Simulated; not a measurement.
# Redistribution: BH2Cl + B(CH3)2(OH) → BH2(OH) + B(CH3)2Cl

Species: BH2Cl `BCl`, singlet; B(CH3)2(OH), singlet; BH2(OH), singlet; B(CH3)2Cl (chlorodimethylborane), singlet. The partners trade Cl for OH; both sit on B, so the bond types are kept.

Shapes, held fixed at every level: PBE0-D4/def2-TZVP. Programs: an electronic-structure code. The zero-point and thermal change to 298 K, harmonic and unscaled (PBE0-D4/def2-TZVP), is +0.5 kJ/mol.

```
                level                    kind  ΔH(298 K) (kJ/mol)  less CCSD(T)/CBS estimate core time (sum over the molecules)
        HF/def2-TZVPP            Hartree–Fock                -6.8                       +1.8                                  –
     SPW92/def2-TZVPP                     LDA               -10.7                       -2.1                               11 s
   PBE0-D4/def2-TZVPP           global hybrid               -10.0                       -1.4                               17 s
r2SCAN0-D4/def2-TZVPP           global hybrid                -9.5                       -0.9                               27 s
   wB97M-V/def2-TZVPP  range-separated hybrid                -9.6                       -1.0                               66 s
       MP2/def2-TZVPP     perturbation theory                -9.9                       -1.3                                  –
 CCSD(T)/CBS estimate   coupled cluster or CI                -8.6                        0.0                            9.6 min
```

The highest level, CCSD(T)/CBS estimate, gives ΔH(298 K) = -8.6 kJ/mol; the levels span -10.7 to -6.8. The column of differences is taken from that level and isn't an error. No measured value is set beside it here. The CBS estimate extrapolates MP2 from def2-TZVPP and def2-QZVPP and adds CCSD(T) − MP2 in the triple-zeta set, cores frozen. Core time is wall time times threads, on shared x86 and Arm servers, and rough.

Run times: 24 of the runs behind this (inputs of 4 to 11 atoms) took 0.3 s to 3.3 min of wall time each (median 2.6 s), on 2 to 4 threads of Arm Neoverse V1 (where recorded). Of these: PBE0-D4/def2-TZVPP single point (4 runs), 0.55 to 3.4 s each; r2SCAN0-D4/def2-TZVPP single point (4 runs), 1 to 4.1 s each; wB97M-V/def2-TZVPP single point (4 runs), 1.9 to 14 s each; CCSD(T)/def2-TZVPP single point (4 runs), 1.1 to 80 s each; PBE0-D4/def2-TZVP vibrational analysis (4 runs), 3.1 s to 3.3 min each. This isn't a like-for-like benchmark. Some hosts were shared, so the times are rough. The program was a development build.
